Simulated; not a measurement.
The silver ion Ag45+, 2 electrons, occupied as [He]. Method: scalar-relativistic Kohn-Sham, SCAN, spin-polarised, spherical densities, finite nucleus; meta-GGA in the generalised Kohn-Sham scheme; Fermi nuclear charge, rms radius 4.5454 fm; computed with a radial shooting solver on a logarithmic mesh with Libxc functionals.

Radial electron density D(r) = 4 pi r^2 rho(r):

r (bohr),D(r) (e/bohr)
0.002272,4.587
0.002645,5.894
0.003079,7.528
0.003556,9.435
0.00414,11.88
0.004819,14.83
0.00561,18.33
0.006531,22.36
0.007543,26.66
0.008781,31.58
0.01022,36.71
0.0119,41.74
0.01374,46.03
0.016,49.59
0.01863,51.61
0.02169,51.60
0.02525,49.24
0.02916,44.80
0.03394,38.15
0.03951,30.21
0.046,21.97
0.05355,14.48
0.06185,8.778
0.072,4.547
0.08382,2.019
0.09758,0.7488
0.1136,0.2254

D(r) has 1 maximum, at r = 0.0202 bohr.

Run time: the run behind this took 0.04 s of wall time on one thread (processor not recorded).
